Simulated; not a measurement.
`CC(=O)O[SiH3]` + `OB[SiH3]` → `[SiH3]BO[SiH3]` + `CC(=O)O`  (ligand exchange at the Si–O bond)

Computed with an electronic-structure code on PBE0-D4/def2-TZVP structures; ΔE is electronic, products minus reactants. CCSD(T)/CBS is the MP2 limit (def2-TZVPP, def2-QZVPP) plus CCSD(T) − MP2 in def2-TZVPP, frozen cores. DFT in def2-TZVPP. B3LYP here is the variant with VWN-RPA as its local correlation; programs differ in this. Each species was taken in one conformer, which may not be the lowest.

Task: Is it downhill or uphill in electronic energy at CCSD(T)/CBS, and by how much? (An estimate is asked.)

Result: the program gave: Nearly level: ΔE = -0.01 eV.

Task: What do these levels give: PBE-D4, PBE0-D4, B2PLYP, PBE, B3LYP, CCSD/def2-TZVPP? (Best estimate.)

Result: Computed: PBE-D4 0.00, PBE0-D4 -0.02, B2PLYP -0.03, PBE -0.01, B3LYP -0.05, CCSD/def2-TZVPP -0.02 eV.

Largest T1 diagnostic among the species: 0.015.

At CCSD(T), def2-SVP lies +0.05 eV from the extrapolated value and def2-TZVPP +0.01 eV. In def2-TZVPP, CCSD(T) changes the Hartree–Fock value by +0.09 eV (the triples alone add +0.02 eV) and MP2 changes it by +0.09 eV.

Wall times of runs on species here (8 to 11 atoms): PBE-D4/def2-TZVPP single point (4 runs), 1.1 to 3.6 s each; PBE0-D4/def2-TZVP vibrational analysis (4 runs), 43 s to 3.1 min each. They ran on 2 to 4 threads of Arm Neoverse V1 or Arm Neoverse V2 (where recorded). Some hosts were shared with other jobs. The program was a development build.
